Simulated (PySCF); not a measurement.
C7H11OP.
Bonds: C1–C2, C2–C3, C3–P4, P4–C5, C5–C6 (aromatic), C6–C7 (aromatic), C7–C8 (aromatic), C8–O9 (aromatic), C5–O9 (aromatic). Hydrogens: H10, H11, H12 on C1; H13, H14 on C2; H15, H16 on C3; H17 on P4; H18 on C6; H19 on C7; H20 on C8.

The same species was optimised twice, with GFN2-xTB and with PBE0-D3(BJ)/def2-SVP (PySCF), and the same property calculations (PySCF, gas phase) were run on both structures.

```csv
coordinate,GFN2-xTB,PBE0-D3(BJ)/def2-SVP,change
C6–C7 (Å),1.414,1.428,+0.014
C5–O9 (Å),1.351,1.360,+0.009
P4–C5 (Å),1.808,1.817,+0.009
C8–O9 (Å),1.341,1.345,+0.004
C7–C8 (Å),1.361,1.363,+0.002
C5–C6 (Å),1.368,1.371,+0.003
C2–C3 (Å),1.525,1.526,+0.001
C3–P4 (Å),1.871,1.872,+0.001
C1–C2 (Å),1.522,1.522,0.000
C3–P4–C5 (°),97.5,100.1,+2.6
C1–C2–C3 (°),111.9,114.2,+2.3
C2–C3–P4 (°),112.1,113.1,+1.0
C6–C5–O9 (°),110.0,109.1,-0.9
C5–O9–C8 (°),107.2,108.0,+0.8
P4–C5–C6 (°),133.8,134.6,+0.8
C5–C6–C7 (°),106.1,106.6,+0.5
C6–C7–C8 (°),106.0,105.7,-0.3
C1–C2–C3–P4 (°),63,64,+1
C2–C3–P4–C5 (°),167,173,+6
C3–P4–C5–C6 (°),-108,-94,+14
```

Rotational constants: A = 4173, B = 644.5, C = 624.2 MHz (GFN2-xTB) against A = 4121, B = 624.1, C = 604.7 MHz (PBE0-D3(BJ)/def2-SVP). Point groups within 0.08 Å: C1 and C1.

On the GFN2-xTB structure: HOMO (eV) -6.19 [PBE0/pcSseg-1]; LUMO (eV) 0.00 [PBE0/pcSseg-1]; dipole (D) 1.51 [PBE0/pcSseg-1]; GIAO shielding of C1 (ppm) 170.2 [PBE0/pcSseg-1]; GIAO shielding of C2 (ppm) 161.8 [PBE0/pcSseg-1]; GIAO shielding of C3 (ppm) 153.4 [PBE0/pcSseg-1]; GIAO shielding of P4 (ppm) 419.8 [PBE0/pcSseg-1]; GIAO shielding of C5 (ppm) 27.7 [PBE0/pcSseg-1]; GIAO shielding of C6 (ppm) 64.9 [PBE0/pcSseg-1]; GIAO shielding of C7 (ppm) 69.4 [PBE0/pcSseg-1]; GIAO shielding of C8 (ppm) 35.9 [PBE0/pcSseg-1].

Q: What do these properties become on the PBE0-D3(BJ)/def2-SVP structure?

A: 
```json
{"property": "HOMO (eV)", "level": "PBE0/pcSseg-1", "on GFN2-xTB": "-6.19", "on PBE0-D3(BJ)/def2-SVP": "-6.31", "change": "-0.12"}
{"property": "LUMO (eV)", "level": "PBE0/pcSseg-1", "on GFN2-xTB": "0.00", "on PBE0-D3(BJ)/def2-SVP": "-0.10", "change": "-0.10"}
{"property": "dipole (D)", "level": "PBE0/pcSseg-1", "on GFN2-xTB": "1.51", "on PBE0-D3(BJ)/def2-SVP": "1.62", "change": "+0.11"}
{"property": "energy, GFN2-xTB geometry as zero (kcal/mol)", "level": "PBE0/pcSseg-1", "on GFN2-xTB": "0.0", "on PBE0-D3(BJ)/def2-SVP": "-1.5", "change": "-1.5"}
{"property": "GIAO shielding of C1 (ppm)", "level": "PBE0/pcSseg-1", "on GFN2-xTB": "170.2", "on PBE0-D3(BJ)/def2-SVP": "169.0", "change": "-1.2"}
{"property": "GIAO shielding of C2 (ppm)", "level": "PBE0/pcSseg-1", "on GFN2-xTB": "161.8", "on PBE0-D3(BJ)/def2-SVP": "161.6", "change": "-0.2"}
{"property": "GIAO shielding of C3 (ppm)", "level": "PBE0/pcSseg-1", "on GFN2-xTB": "153.4", "on PBE0-D3(BJ)/def2-SVP": "152.8", "change": "-0.6"}
{"property": "GIAO shielding of P4 (ppm)", "level": "PBE0/pcSseg-1", "on GFN2-xTB": "419.8", "on PBE0-D3(BJ)/def2-SVP": "414.5", "change": "-5.3"}
{"property": "GIAO shielding of C5 (ppm)", "level": "PBE0/pcSseg-1", "on GFN2-xTB": "27.7", "on PBE0-D3(BJ)/def2-SVP": "26.8", "change": "-0.9"}
{"property": "GIAO shielding of C6 (ppm)", "level": "PBE0/pcSseg-1", "on GFN2-xTB": "64.9", "on PBE0-D3(BJ)/def2-SVP": "60.4", "change": "-4.5"}
{"property": "GIAO shielding of C7 (ppm)", "level": "PBE0/pcSseg-1", "on GFN2-xTB": "69.4", "on PBE0-D3(BJ)/def2-SVP": "67.9", "change": "-1.5"}
{"property": "GIAO shielding of C8 (ppm)", "level": "PBE0/pcSseg-1", "on GFN2-xTB": "35.9", "on PBE0-D3(BJ)/def2-SVP": "33.9", "change": "-2.0"}
```

The heavy atoms differ by 0.119 Å rms after alignment. Among bonds between heavy atoms C6–C7 changes most (+0.014 Å). Changes are differences of the printed values. Neither structure is proved a minimum here.

The values belong to the conformer `[CH3:1][CH2:2][CH2:3][PH:4][c:5]1[cH:6][cH:7][cH:8][o:9]1`: C1–C2–C3–P4 64°, C2–C3–P4–C5 173°, C3–P4–C5–C6 -94°.

Wall times with 20 atoms in the input: PBE0/pcSseg-1 NMR shielding (2 runs), 42 to 62 s each; PBE0-D3(BJ)/def2-SVP geometry optimisation, 2.6 min. They ran on one thread of Arm Neoverse N1 or Arm Neoverse V2. The times give a sense of scale, and aren't a controlled comparison. The hosts were shared, so the times are rough.
